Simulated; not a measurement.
Results of a calculation; reference values are marked as such.
Fr52+, configuration [Ar] 3d10 4s2 4p5.

Code: a radial shooting solver on a logarithmic mesh with Libxc functionals. Model: non-relativistic Kohn-Sham, PBE, spin-polarised, spherical densities, point nucleus; open shells are filled with parallel spins first (spin-orbit coupling, left out, can overturn this in heavy ions); relativity is left out, which matters for an element this heavy.

Energy parts (hartree):
part                       energy
total                 -20459.6452
kinetic                20457.6735
electron-nucleus      -44501.2829
Hartree                 3870.1566
exchange-correlation    -286.1923

Orbitals (lengths in bohr, moments of r in powers of bohr; r(90%) holds 90 % of the orbital's charge):
orbital  occ.  eigenvalue (hartree)  r(90%)      <r^2>  <1/r>      <r>
1s up       1             -3387.749  0.0309  0.0004039  86.44  0.01739
1s down     1             -3387.705  0.0309  0.0004039  86.44  0.01739
2s up       1             -663.6833   0.111   0.006212  20.47  0.07284
2s down     1             -663.6606   0.111   0.006212  20.47  0.07283
2p up       3             -644.5217  0.0991   0.004568  20.51  0.06146
2p down     3             -644.4836  0.0991   0.004568  20.51  0.06146
3s up       1             -234.6817   0.260    0.03643  8.177   0.1790
3s down     1             -234.6450   0.260    0.03642  8.178   0.1790
3p up       3             -225.7763   0.251    0.03321  8.133   0.1697
3p down     3             -225.7337   0.251    0.03320  8.133   0.1697
3d up       5             -209.5125   0.225    0.02509  8.054   0.1471
3d down     5             -209.4734   0.225    0.02509  8.055   0.1471
4s up       1             -115.6205   0.488     0.1352  4.167   0.3471
4s down     1             -115.4392   0.488     0.1352  4.166   0.3472
4p up       3             -111.5977   0.486     0.1321  4.120   0.3420
4p down     2             -111.4177   0.486     0.1322  4.120   0.3421

The highest occupied level is 4p down at -3031.8 eV. The density falls to 0.001 e/bohr^3 at r = 0.88 bohr. The spin density at the nucleus is -1.967 e/bohr^3 (1s -3.245, 2s 0.379, 3s -0.002, 4s 0.902). For comparison, the ionisation energy in NIST's Atomic Spectra Database is 3115 eV (theoretical). In exact Kohn-Sham theory the highest level is minus the ionisation energy, but local and semilocal functionals leave it too shallow, through self-interaction and a potential that decays too fast; potentials with the right tail come closer. Summed over all electrons, <r^2> = 1.495 bohr^2, which gives a Langevin (diamagnetic) susceptibility term of -1.18 x 10^-6 cm^3/mol.

Cost: the run behind this needed 0.13 s (wall time) on one thread (processor not recorded).
